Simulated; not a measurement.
CH$_{5}$FGeSiZn (`[F][Zn][GeH]1[CH2][SiH2]1`). The species carries charge 0 and has multiplicity 1.

```xyz
10

F    -2.6185   -1.7414   -3.0459
Zn   -1.2993   -1.0062   -2.1416
Ge    0.4383   -0.0735   -0.8894
C    -0.0795    1.1071    0.6745
Si    0.7146   -0.4339    1.3763
H     1.6427    0.5115   -1.6376
H    -1.1436    1.2578    0.8311
H     0.4746    2.0404    0.7276
H    -0.1746   -1.3756    2.0953
H     2.0452   -0.2861    2.0096
```

(1) What are the harmonic wavenumbers in cm⁻¹ at PBE0-D4/def2-TZVP (finite differences of forces, unscaled)? (An estimate is asked.)

(2) Is this a minimum?

(3) Give the ideal-gas thermochemistry at 298.15 K and 1 bar (rigid rotor, harmonic oscillator; point group C1, symmetry number 1).

Results:

(1) The calculation gave: 55, 75, 123, 135, 238, 337, 386, 455, 459, 561, 604, 653, 656, 736, 761, 873, 894, 919, 1371, 2148, 2236, 2260, 3130, 3212.

(2) Yes, all 24 modes are real.

(3) Zero-point energy 139.2 kJ/mol; H(298) − E = 164.0 kJ/mol; entropy 392.4 J/(mol·K), of which translation 175.1, rotation 121.9, vibration 95.5; G(298) − E = 47.0 kJ/mol. Modes under 100 cm⁻¹ are hindered rotations or soft bends, so the harmonic entropy is rough.

Wall-clock times of runs on this molecule (10 atoms): PBE0-D4/def2-TZVP relaxation, 47 s; PBE0-D4/def2-TZVP vibrational analysis, 1.7 min. They ran on one NVIDIA H100 GPU, with 2 threads of AMD EPYC 7R13. The hosts and some GPUs were shared, so the times are rough. The program was a development build.
